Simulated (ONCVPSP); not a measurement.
Pseudopotential generation for tungsten: ONCV, LDA (Perdew-Zunger), scalar-relativistic.

```json
{"Element": "W", "Generator": "ONCVPSP 4.0.1", "Type": "optimised norm-conserving Vanderbilt (ONCV)", "Functional": "LDA (Perdew-Zunger)", "Relativity": "scalar-relativistic", "Frozen core": "[Kr] 4d10 4f14 5s2", "Valence charge": "12", "Reference configuration": "5p6 5d4 6s1 (charge +1)", "Partial waves": "6s: rc 2.20 bohr, ncon 3, nbas 6, qcut 2.3 1/bohr, 1 projector; 5p: rc 1.85 bohr, ncon 4, nbas 6, qcut 8.8 1/bohr, 2 projectors, debl 1.8 Ha; 5d: rc 1.75 bohr, ncon 4, nbas 9, qcut 4.7 1/bohr, 2 projectors, debl 1.7 Ha; f scattering state at 0.38 Ha: rc 1.75 bohr, ncon 4, nbas 8, qcut 5.6 1/bohr, 1 projector", "Local potential": "polynomial inside 1.60 bohr (lpopt 5, dvloc0 3 Ha)", "Core correction": "Teter function, parameters optimised by the program"}
```

All-electron outer shells of the reference configuration (LDA (Perdew-Zunger), scalar-relativistic, ld1.x):

| shell | level (eV) | outermost node (bohr) | outermost maximum (bohr) |
| --- | --- | --- | --- |
| 5p | -50.96 | 0.57 | 1.09 |
| 4f | -41.03 | – | 0.43 |
| 6s | -12.49 | 1.28 | 2.54 |
| 5d | -12.00 | 0.63 | 1.49 |

(1) Does the generator finish with these settings?

## Answers

(1) No. ONCVPSP 4.0.1 stopped with "test_data: must have ncon+3 <= nbas <= ncon+5, l= 1": the input breaks a rule of the program on the basis size: nbas must lie between ncon + 3 and ncon + 5.

The ONCVPSP run behind this lasted 0.01 s of wall time on one thread (processor not recorded).
